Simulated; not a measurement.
K V, configuration [Ne] 3s2 3p3.

Method: scalar-relativistic Kohn-Sham, r2SCAN, spin-polarised, spherical densities, finite nucleus; open shells are filled with parallel spins first; meta-GGA in the generalised Kohn-Sham scheme; Fermi nuclear charge, rms radius 3.4349 fm; computed with a radial shooting solver on a logarithmic mesh with Libxc functionals.

Energy parts (eV):
total: -16246.305
kinetic: 16348.328
electron-nucleus: -37753.270
Hartree: 6026.293
exchange-correlation: -867.657

Orbitals (lengths in bohr, moments of r in powers of bohr; r(max) is where P^2 peaks):
| orbital | occ. | eigenvalue (eV) | r(max) | <1/r> |
|---|---|---|---|---|
| 1s up | 1 | -3605.318 | 0.05303 | 18.71 |
| 1s down | 1 | -3603.990 | 0.05303 | 18.72 |
| 2s up | 1 | -422.9652 | 0.3170 | 3.827 |
| 2s down | 1 | -422.2848 | 0.3175 | 3.822 |
| 2p up | 3 | -348.0107 | 0.2620 | 3.716 |
| 2p down | 3 | -346.5759 | 0.2627 | 3.711 |
| 3s up | 1 | -93.3892 | 1.035 | 1.192 |
| 3s down | 1 | -86.2501 | 1.038 | 1.178 |
| 3p up | 3 | -74.2749 | 1.079 | 1.097 |
| 3p down | 0 | -67.5042 | 1.082 | 1.082 |

The highest occupied level is 3p up at -74.275 eV. Summed over all electrons, <r^2> = 9.694 bohr^2, which gives a Langevin (diamagnetic) susceptibility term of -7.68 x 10^-6 cm^3/mol. The spin density at the nucleus is 0.337 e/bohr^3 (1s -1.140, 2s 0.816, 3s 0.661). The electron density at the nucleus is 5217 e/bohr^3 (large components only). Spin moment in Bohr magnetons: 3. The density falls to 0.001 e/bohr^3 at r = 2.70 bohr.

The run behind this needed 0.08 s (wall time) on one thread (processor not recorded).
